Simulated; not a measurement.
CH9BOSi2 can be A, `COB[SiH2][SiH3]`, or B, `C[SiH2]OB[SiH3]`.

Program: an electronic-structure code. Geometries: PBE0-D4/def2-TZVP. ΔE: electronic, gas phase. CCSD(T)/CBS is the MP2 limit (def2-TZVPP, def2-QZVPP) plus CCSD(T) − MP2 in def2-TZVPP, frozen cores. Functionals use def2-TZVPP. B3LYP here is the variant with VWN-RPA as its local correlation; programs differ in this. Each species was taken in one conformer, which may not be the lowest.

Task: Which is lower in electronic energy at CCSD(T)/CBS, and by how much? (Best estimate.)

Result: Computed: B, by 40.5 kcal/mol.

Task: Give E(B) − E(A) in kcal/mol with B2PLYP, CCSD(T)/def2-TZVPP, CCSD/def2-TZVPP, PBE-D4, ωB97M-V, B3LYP, PBE0-D4. (An estimate is asked.)

Result: Computed: B2PLYP -40.4, CCSD(T)/def2-TZVPP -39.7, CCSD/def2-TZVPP -40.5, PBE-D4 -33.7, ωB97M-V -41.0, B3LYP -38.7, PBE0-D4 -36.1. None reverses the order clearly.

Largest T1 diagnostic: 0.015.

In def2-TZVPP, CCSD(T) changes the Hartree–Fock value by +4.0 kcal/mol (the triples alone add +0.8 kcal/mol) and MP2 changes it by +1.1 kcal/mol. From PBE to PBE0 (25 % exact exchange), in def2-TZVPP and without D4, E(B) − E(A) moves by −2.4 kcal/mol.

Wall times of runs on species here (14 atoms): PBE-D4/def2-TZVPP single point (2 runs), 2.6 to 3 s each; B97M-V/def2-TZVPP single point, 9.5 s; PBE0-D4/def2-TZVP relaxation (2 runs), 29 to 52 s each; CCSD(T)/def2-TZVPP single point (2 runs), 10 to 16 min each. They ran on 4 threads of Arm Neoverse V2. The hosts were shared, and the program was a development build.
